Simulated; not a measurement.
Program: an electronic-structure code.

Input:

```yaml
crystal:
  periodic: [false, false, false]
  atoms:
    - { symbol: Si, position_ang: [-0.055517, -0.107598, 0.167978] }
    - { symbol: C, position_ang: [0.016015, 0.022021, 2.037381] }
    - { symbol: H, position_ang: [-0.989318, 0.064176, 2.47532] }
    - { symbol: H, position_ang: [0.541955, -0.833273, 2.479822] }
    - { symbol: H, position_ang: [0.547542, 0.932699, 2.34107] }
    - { symbol: O, position_ang: [1.485309, 0.123619, -0.528549] }
    - { symbol: H, position_ang: [1.537166, -0.607864, -1.241164] }
    - { symbol: O, position_ang: [-1.152581, 1.112385, -0.297318] }
    - { symbol: H, position_ang: [-1.101205, 1.139615, -1.31838] }
    - { symbol: O, position_ang: [-0.514224, -1.637379, -0.445237] }
    - { symbol: H, position_ang: [0.094483, -0.007598, 0.167978] }
basis:
  gaussian: { orbitals: STO-3G }
hamiltonian:
  xc: b3lyp
md:
  timestep: 0.25
  n_steps: 25
  ensemble: nvt_langevin
  temperature: 300.0
  initial_velocities: maxwell_boltzmann
  seed: 50867
  friction: 0.01
```

Run as:

```bash
$ dft run input.yaml --threads 1 --pin off --max-ram 2048MiB --backend cpu --events-out ev --progress --plain --runs-dir out
```

Q: What happens when this is run, and what is wrong with the input?

A: The last atom was typed 0.18 Å from the first. The program accepted the input, but its numbers aren't properties of this system. The calculation hadn't finished when its time ran out.

```
md step     0: t =     0.00 fs  T =   272.7 K  F+E_penalty+E_count = -14506.04775375 eV  E_kin = 0.387780 eV  (27 SCF iters)
md step     1: t =     0.25 fs  T = 1097957.3 K  F+E_penalty+E_count = -14956.65536287 eV  E_kin = 1561.141625 eV  (38 SCF iters)
md step     2: t =     0.50 fs  T = 1093949.5 K  F+E_penalty+E_count = -14958.12521053 eV  E_kin = 1555.443030 eV  (46 SCF iters)
md step     3: t =     0.75 fs  T = 1087582.8 K  F+E_penalty+E_count = -14956.14011791 eV  E_kin = 1546.390444 eV  (56 SCF iters)
md step     4: t =     1.00 fs  T = 1082159.0 K  F+E_penalty+E_count = -14955.64329424 eV  E_kin = 1538.678581 eV  (51 SCF iters)
md step     5: t =     1.25 fs  T = 1076731.5 K  F+E_penalty+E_count = -14955.31944199 eV  E_kin = 1530.961407 eV  (50 SCF iters)
md step     6: t =     1.50 fs  T = 1071566.9 K  F+E_penalty+E_count = -14954.96486229 eV  E_kin = 1523.618042 eV  (50 SCF iters)
md step     7: t =     1.75 fs  T = 1065297.7 K  F+E_penalty+E_count = -14954.57122069 eV  E_kin = 1514.704149 eV  (49 SCF iters)
md step     8: t =     2.00 fs  T = 1060121.1 K  F+E_penalty+E_count = -14954.14075908 eV  E_kin = 1507.343751 eV  (54 SCF iters)
md step     9: t =     2.25 fs  T = 1055283.6 K  F+E_penalty+E_count = -14953.67860416 eV  E_kin = 1500.465552 eV  (46 SCF iters)
md step    10: t =     2.50 fs  T = 1049563.9 K  F+E_penalty+E_count = -14953.19189441 eV  E_kin = 1492.332918 eV  (55 SCF iters)
md step    11: t =     2.75 fs  T = 1043484.8 K  F+E_penalty+E_count = -14952.68806209 eV  E_kin = 1483.689264 eV  (171 SCF iters)
md step    12: t =     3.00 fs  T = 1037814.2 K  F+E_penalty+E_count = -14952.17569140 eV  E_kin = 1475.626507 eV  (54 SCF iters)
md step    13: t =     3.25 fs  T = 1032028.5 K  F+E_penalty+E_count = -14951.66512310 eV  E_kin = 1467.400033 eV  (56 SCF iters)
md step    14: t =     3.50 fs  T = 1026368.6 K  F+E_penalty+E_count = -14951.16997975 eV  E_kin = 1459.352417 eV  (46 SCF iters)
md step    15: t =     3.75 fs  T = 1020271.9 K  F+E_penalty+E_count = -14950.70301871 eV  E_kin = 1450.683736 eV  (57 SCF iters)
md step    16: t =     4.00 fs  T = 1014575.1 K  F+E_penalty+E_count = -14950.27422744 eV  E_kin = 1442.583810 eV  (46 SCF iters)
md step    17: t =     4.25 fs  T = 1008936.4 K  F+E_penalty+E_count = -14949.89797000 eV  E_kin = 1434.566268 eV  (53 SCF iters)
md step    18: t =     4.50 fs  T = 1003911.3 K  F+E_penalty+E_count = -14949.58666348 eV  E_kin = 1427.421322 eV  (52 SCF iters)
md step    19: t =     4.75 fs  T = 999082.5 K  F+E_penalty+E_count = -14949.34019320 eV  E_kin = 1420.555485 eV  (55 SCF iters)
md step    20: t =     5.00 fs  T = 994284.6 K  F+E_penalty+E_count = -14949.15558910 eV  E_kin = 1413.733434 eV  (52 SCF iters)
md step    21: t =     5.25 fs  T = 989679.1 K  F+E_penalty+E_count = -14949.03284074 eV  E_kin = 1407.185119 eV  (56 SCF iters)
md step    22: t =     5.50 fs  T = 984180.0 K  F+E_penalty+E_count = -14948.96806513 eV  E_kin = 1399.366164 eV  (52 SCF iters)
Error: SIGTERM received: run cancelled behind 341 evaluations of the mean field
```

The B3LYP/STO-3G dynamics run behind this (11 atoms in its input) was stopped at its time limit after 90 s of wall time on one thread of AMD EPYC 7R43 (Zen 3), with a peak memory of 0.12 GiB. The host was shared, so the time is rough. The program was a development build.
